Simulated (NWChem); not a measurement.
Species: AlH$_{2}$OCl$_{2}$F; SMILES of its parts O.[F][Al]([Cl])[Cl]

```xyz
7

Al    -0.1910    -0.1076     0.1819
F     -1.5127    -0.2646     1.1966
Cl     0.5792     1.8451    -0.0821
Cl     1.1312    -1.7309     0.0779
O     -1.2991    -0.1482    -1.4319
H     -1.2293     0.6820    -1.9285
H     -2.2262    -0.2577    -1.1674
```
Atoms are numbered in this order, from 1.

Computed with NWChem. Pople sets run with spherical d functions. Structure relaxed at the PBE0/def2-SVP level. Atomic charges in e: unrestrained fits to the electrostatic potential beside Mulliken populations; buried atoms are poorly determined by the fit.

### Question
Predict the results for Hartree-Fock/6-31G*. Quantities: ESP Al1; Mulliken Al1; ESP F2; Mulliken F2; ESP Cl3; Mulliken Cl3; ESP Cl4; Mulliken Cl4; ESP O5; Mulliken O5; relative RMS misfit of the potential (%).

### Answer
```yaml
ESP Al1: 1.09
Mulliken Al1: 1.18
ESP F2: -0.50
Mulliken F2: -0.60
ESP Cl3: -0.42
Mulliken Cl3: -0.40
ESP Cl4: -0.38
Mulliken Cl4: -0.35
ESP O5: -0.71
Mulliken O5: -0.91
relative RMS misfit of the potential (%): 14
```
